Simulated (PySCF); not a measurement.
Magnetic shielding above rings: a mixed set.

Probes without a nucleus sit at each ring's centroid and 1 Å off its mean plane on both sides; NICS is minus the shielding there, NICSzz its component along the normal. Level: GIAO PBE0/pcSseg-1 (PySCF, non-relativistic, gas phase) on the GFN2-xTB geometries, one conformer each. Atom numbers follow the mapped SMILES.

Problem. Order these rings by mean NICS(1)zz, lowest (most negative) first (ppm).
A. ring N4–N5–N6–C7–C8 in `[CH3:1][CH:2]([CH3:3])[n:4]1[n:5][n:6][cH:7][c:8]1[C:9]#[N:10]`
B. ring Si3–N4–C5–C6–Si7 in `[CH3:1][S:2][Si@@H:3]1[NH:4][CH2:5][CH2:6][Si@H:7]1[NH2:8]`
C. ring C2–C3–P4 in `[SiH3:1][C@@H:2]1[CH2:3][PH2+:4]1` (charge +1)
D. ring N3–N4–N5–C6–C9 in `[CH3:1][CH2:2][n:3]1[n:4][n:5][c:6]([C:7]#[N:8])[c:9]1[CH3:10]`
E. ring C3–C4–C5–C6–C7–N8 in `[O:1]=[CH:2][c:3]1[cH:4][cH:5][cH:6][cH:7][n:8]1`
F. ring P4–C5–C6–O7–C8–C9 in `[CH3:1][N:2]([CH3:3])[P:4]1[CH2:5][CH2:6][O:7][CH2:8][CH2:9]1`
G. ring C7–C8–C9–C10–O11 in `[O:1]=[P@@H:2]([CH2:3][CH2:4][CH2:5][OH:6])[c:7]1[cH:8][cH:9][cH:10][o:11]1`

Solution. A (-32.1), D (-30.2), E (-28.4), G (-27.2), C (-20.4), B (-0.4), F (2.6).

| SMILES | ring | NICS(0) | NICS(1) | NICS(1)zz | HOMA | rms pucker (Å) | ring atoms with four or more neighbours |
| --- | --- | --- | --- | --- | --- | --- | --- |
| CC(C)n1nncc1C#N | 5-membered ring with 3 N; formal bonds all aromatic | -13.3 | -13.2 | -32.1 | 0.97 | 0.00 | 0 |
| CCn1nnc(C#N)c1C | 5-membered ring with 3 N; formal bonds all aromatic | -12.8 | -12.7 | -30.2 | 0.92 | 0.00 | 0 |
| O=Cc1ccccn1 | 6-membered ring with N; formal bonds all aromatic | -7.2 | -11.4 | -28.4 | 0.99 | 0.00 | 0 |
| O=[P@@H](CCCO)c1ccco1 | 5-membered ring with O; formal bonds all aromatic | -12.0 | -10.7 | -27.2 | 0.49 | 0.00 | 0 |
| [SiH3][C@@H]1C[PH2+]1 | 3-membered ring with P; formal bonds all single | -36.0 | -9.0 | -20.4 | – | 0.00 | 3 |
| CS[Si@@H]1NCC[Si@H]1N | 5-membered ring with N and 2 Si; formal bonds all single | -4.6 | -2.7 | -0.4 | – | 0.19 | 4 |
| CN(C)P1CCOCC1 | 6-membered ring with O and P; formal bonds all single | -3.2 | -2.5 | 2.6 | – | 0.28 | 4 |

NICS(0) gives another order. The isotropic NICS(1) gives the same order. Over the 4 rings with a HOMA value its correlation coefficient with NICS(1)zz is -0.67. HOMA uses Krygowski's 1993 parameters; it is left out where a ring has a four-coordinate atom, a triple bond, no multiple bond or a kind of bond without parameters. NICS(1) and NICS(1)zz are means over the two faces.

Cost: 7 timed runs behind this (PBE0/pcSseg-1 NMR shielding; inputs of 12 to 23 atoms) needed 31 s to 3.3 min of wall time each (median 99 s), on one thread of Arm Neoverse N1 or Intel Xeon at 2.5 GHz (where recorded). Some hosts were shared, so the times are rough.
